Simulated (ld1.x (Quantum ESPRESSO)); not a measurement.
# A failed generation for Pu

Input:

```
&input
   title='Pu', zed=94., rel=1, dft='PBESOL', iswitch=3,
   config='[Rn] 5f6 6d0 7s2 7p0',
   nld=4, rlderiv=2.35, eminld=-4.0, emaxld=5.0, deld=0.02
 /
 &inputp
   pseudotype=1, tm=.true., lloc=0,
   nlcc=.true., new_core_ps=.true., rcore=0.85,
   file_pseudopw='Pu.pp', file_wfcaegen='ae.wfc', file_wfcncgen='nc.wfc'
 /
4
6P  2  1   6.00   0.00  2.10  2.10  0.0
6D  3  2   0.00   0.00  2.14  2.14  0.0
5F  4  3   6.00   0.00  1.20  1.20  0.0
7S  1  0   2.00   0.00  2.14  2.14  0.0
 &test
   configts(1)='5f6 6p6 6d0 7s2 7p0'
 /
```

```bash
ld1.x < Pu.in > Pu.out
```

End of the output:

```
       (This warning will only be printed once per wavefunction)

       Warning: n=2, l=1 expected 0 nodes, found 1
       Setting wfc to zero for this iteration
       (This warning will only be printed once per wavefunction)

       Warning: n=4, l=3 expected 0 nodes, found 1
       Setting wfc to zero for this iteration
       (This warning will only be printed once per wavefunction)

 %%%%%%%%%%%%%%%%%%%%%%%%%%%%%%%%%%%%%%%%%%%%%%%%%%%%%%%%%%%%%%%%%%%%%%%%%%%%%%
     Error in routine run_pseudo (1):
     Errors in PS-KS equation
 %%%%%%%%%%%%%%%%%%%%%%%%%%%%%%%%%%%%%%%%%%%%%%%%%%%%%%%%%%%%%%%%%%%%%%%%%%%%%%

     stopping ...
```

**Question.** Why did it fail, and what change makes it run?

**Answer.** The run stopped because the pseudo-atom solver did not find the valence states with the expected number of nodes, which is the usual sign of a ghost state. A run that differs only in the following succeeds: all radii but the core radius scaled by about 1.29 (s 2.75, p 2.70, d 2.75, f 1.55 bohr). The answer isn't unique; the calculation gave this one.

Cost: of two timed runs behind this (1 unconverged or failed), the shorter lasted 1.6 s of wall time and the longer 3.2 s, on one thread (processor not recorded). Quantum ESPRESSO was version 7.5.
